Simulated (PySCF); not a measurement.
## Shapes and spin states of CmF₂⁺

Method: PBE in PySCF with Cm Stuttgart RSC 1997 with ECP60, F def2-SVP; scalar-relativistic core potentials, no spin–orbit coupling; density-fitted integrals.

Relaxations began from a few typed shapes and spin states; open shells are unrestricted. The search is not exhaustive: other isomers or separated fragments can lie lower, and high-lying points may rest on an excited occupation.

(1) Which is the lowest minimum found?
A. octet C2v: Cm–F 1.985 Å (×2); F–Cm–F 100.6°
B. sextet (⟨S²⟩ 9.20) D∞h: Cm–F 2.003 Å (×2); F–Cm–F 180.0°
C. octet D∞h: Cm–F 2.048 Å (×2); F–Cm–F 180.0°

Answers

(1) A. The others lie at 82.3 (octet D∞h, a saddle point), 224.0 (sextet D∞h) kJ/mol above it.

Formally Cm is in oxidation state +3, with 7 electrons left for the f, d and s shells; the Mulliken f population is 7.35 and the spin on Cm 6.92.

For the lowest minimum: open d and f shells are described by one determinant, and the ground state may have another occupation or spin. The pruned grid is coarse for the open f shell: energies are uncertain by about 2 kJ/mol and soft modes are noisy. No spin–orbit coupling is included, which matters more the heavier the element.

The electron or spin density has lower symmetry than the nuclear frame for the sextet (⟨S²⟩ 9.20) D∞h at 224.0 kJ/mol.

Time and hardware: 3 timed runs behind this (inputs of 3 atoms) took 34 to 64 s of wall time each, on 4 threads (processor not recorded).
